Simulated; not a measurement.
Abridged output of a molecular run:

```
Functional definition: HF
1069 factors; integrals over basis functions are off by at most 1.3e-3 eV
mean field evaluation 1: about -27884.9279 eV, gradient 2.6e1 eV
mean field evaluation 2: about -27884.9444 eV, gradient 2.6e1 eV
mean field evaluation 4: about -27887.1970 eV, gradient 2.4e0 eV
mean field evaluation 8: about -27887.2294 eV, gradient 1.2e-4 eV
mean field -27887.22937568 eV, -1024.8367769132 hartree, gradient 4.3e-6 eV, S^2 0.000000; 0 other end points of the search recorded, 0 dependent functions left out
15 core orbitals not correlated: weight in the atoms' cores, before any rotation towards them, 1.000 or more for the frozen orbitals, at most 0.000 for the correlated occupied ones
reference -27887.22937568 eV, -1024.8367769132 hartree; 17, 17 occupied and 69, 69 virtual orbitals, 1069 factors
second order -13.45888031 eV of doubles, -0.00000000 eV of singles
cycle   1  -14.46553497 eV  change    -1.0e0 eV  update   8.9e-2
cycle   2  -14.87228851 eV  change   -4.1e-1 eV  update   2.8e-2
cycle   3  -14.93806104 eV  change   -6.6e-2 eV  update   1.2e-2
cycle   4  -14.93652393 eV  change    1.5e-3 eV  update   3.4e-3
cycle   5  -14.93504629 eV  change    1.5e-3 eV  update   1.3e-3
cycle   6  -14.93469364 eV  change    3.5e-4 eV  update   4.1e-4
cycle   7  -14.93466840 eV  change    2.5e-5 eV  update   1.2e-4
cycle   8  -14.93469420 eV  change   -2.6e-5 eV  update   4.3e-5
cycle   9  -14.93468743 eV  change    6.8e-6 eV  update   1.3e-5
perturbative correction -0.45993504 eV, -0.0169023009 hartree
Total energy: -27902.62399814 eV, -1025.4025188539 hartree
```

Its atoms:

Z-matrix (Å, degrees):
```
C
In 1 2.137
H 1 1.089 2 110.1
H 1 1.090 2 109.5 3 -120.4
H 1 1.090 2 109.4 3 120.4
S 2 2.387 1 123.0 3 -0.9
S 2 2.391 1 124.3 3 179.1
H 6 1.343 2 93.9 1 -180.0
H 7 1.344 2 93.9 1 -0.0
```

**Question.** Which basis set was used?
A. def2-SVPD
B. def2-QZVPP
C. def2-TZVPPD
D. def2-SVP

**Answer.** D. It gives 101 functions.

**Question.** Write the keys of the input that set method, charge and spin (a neutral closed shell needs none for the last two).

**Answer.** 
```yaml
correlation: {method: ccsd_t}
```

Wall-clock times of runs on this molecule (9 atoms): CCSD(T)/def2-SVP single point, 4.4 s; CCSD(T)/def2-TZVPP single point, 1.7 min. They ran on 4 threads of Intel Xeon Platinum 8375C. The hosts were shared with other jobs. The program was a development build.
